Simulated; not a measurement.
A set of 12 reactions (atomization), with CCSD(T)/CBS values in kJ/mol:

```tsv
reaction	ΔE
`SC1BO1` → B• + C• + 3 H• + O• + S•	2612.7
`O[SiH2]B(F)Br` → B• + Br• + F• + 3 H• + O• + Si•	2888.1
`CO[SiH](O)O[SiH2]O` → C• + 8 H• + 4 O• + 2 Si•	5947.2
`B1O[SiH2]S1` → B• + 3 H• + O• + S• + Si•	2660.7
`CO[Si]1(F)CO1` → 2 C• + F• + 5 H• + 2 O• + Si•	4493.1
`[F][Mg][SH]` → F• + H• + Mg (atom) + S•	1173.1
`CO[Si](O)(O)O[SiH3]` → C• + 8 H• + 4 O• + 2 Si•	5950.1
`B[Te][SiH2]N` → B• + 6 H• + N• + Si• + Te•	3153.5
`C=[C]1[S][GaH]1` → 2 C• + Ga• + 3 H• + S•	2434.6
`C=[C](N)[SnH2][F]` → 2 C• + F• + 6 H• + N• + Sn•	3868.7
`N[SiH2]CS[SiH3]` → C• + 9 H• + N• + S• + 2 Si•	4622.8
`[CH3][Ge]([OH])([OH])[F]` → C• + F• + Ge• + 5 H• + 2 O•	3787.7
```

Isolated molecules relaxed with PBE0-D4/def2-TZVP; ΔE leaves out vibrations. CCSD(T)/CBS is the MP2 limit (def2-TZVPP, def2-QZVPP) plus CCSD(T) − MP2 in def2-TZVPP, frozen cores. This one scheme is used for every species, atoms too. DFT in def2-TZVPP. B3LYP here is the variant with VWN-RPA as its local correlation; programs differ in this. No spin–orbit coupling; open shells (•) take unrestricted orbitals. Spin–orbit coupling would lower the free atoms: a little for B, C, F, O, S, Si; clearly for Br, Ga, Ge; strongly for Sn, Te. def2 core potentials past Kr. For Br, Ga, Ge, Mg, Sn, Te outer-core shells are correlated without core-valence functions, so the limit isn't a true one: a few kJ/mol of doubt a bond, and 10 to 20 or more in all where bonds break to atoms. Scalar relativity is left out up to krypton. Each species was taken in one conformer, which may not be the lowest.

**Question.** Give the mean, mean absolute and largest difference (level minus CCSD(T)/CBS, kJ/mol) for: PBE-D4, r2SCAN-D4, B3LYP-D4, ωB97X-V, ωB97M-V, B2PLYP, PBE, PBE0, SCS-MP2/def2-TZVPP, CCSD(T)/def2-TZVPP, HF/def2-QZVPP, MP2/def2-QZVPP, SCS-MP2/def2-QZVPP, MP2/CBS(def2). (Estimate.)

**Answer.** The program gave:
| level | mean | mean absolute | largest |
| --- | --- | --- | --- |
| PBE-D4 | 42.0 | 43.2 | 112.8 |
| r2SCAN-D4 | -0.3 | 20.3 | 41.8 |
| B3LYP-D4 | -25.8 | 27.6 | -59.3 |
| ωB97X-V | 1.4 | 13.0 | 28.6 |
| ωB97M-V | -3.5 | 15.5 | 33.7 |
| B2PLYP | -56.2 | 56.2 | -101.1 |
| PBE | 20.1 | 38.5 | 100.5 |
| PBE0 | -49.9 | 55.8 | -139.0 |
| SCS-MP2/def2-TZVPP | -55.4 | 55.4 | -90.2 |
| CCSD(T)/def2-TZVPP | -108.7 | 108.7 | -176.8 |
| HF/def2-QZVPP | -1029.5 | 1029.5 | -1644.0 |
| MP2/def2-QZVPP | 35.1 | 44.8 | 78.8 |
| SCS-MP2/def2-QZVPP | 17.1 | 18.0 | 41.3 |
| MP2/CBS(def2) | 78.6 | 78.6 | 134.4 |

The largest T1 diagnostic in the set is 0.017, for `C=[C]1[S][GaH]1` (customary mark 0.02).

CCSD(T)/CBS is a level of theory with its own doubt, and the functionals carry their triple-zeta basis error, so these figures describe this set and don't rank the functionals.

Wall times of runs on species here (4 to 15 atoms): PBE-D4/def2-TZVPP single point (12 runs), 0.5 to 4.3 s each on 2 to 4 threads, plus one NVIDIA H100 GPU for 3 of the runs; r2SCAN-D4/def2-TZVPP single point (12 runs), 1.2 to 9.5 s each on 2 to 4 threads, plus one NVIDIA H100 GPU for 3 of the runs; wB97X-V/def2-TZVPP single point (12 runs), 1.6 to 12 s each on 2 to 4 threads, plus one NVIDIA H100 GPU for 3 of the runs; MP2/def2-QZVPP single point (11 runs), 3.6 to 34 s each on 2 to 4 threads, plus one NVIDIA H100 GPU for 3 of the runs; PBE0-D4/def2-TZVP relaxation (12 runs), 4.3 s to 2.6 min each on 2 to 4 threads, plus one NVIDIA H100 GPU for 3 of the runs; PBE0-D4/def2-TZVP vibrational analysis (7 runs), 8 s to 2.7 min each on 2 to 4 threads. They ran on various AMD EPYC, Arm Neoverse and Intel Xeon processors (where recorded). Some hosts and some GPUs were shared, and the program was a development build.
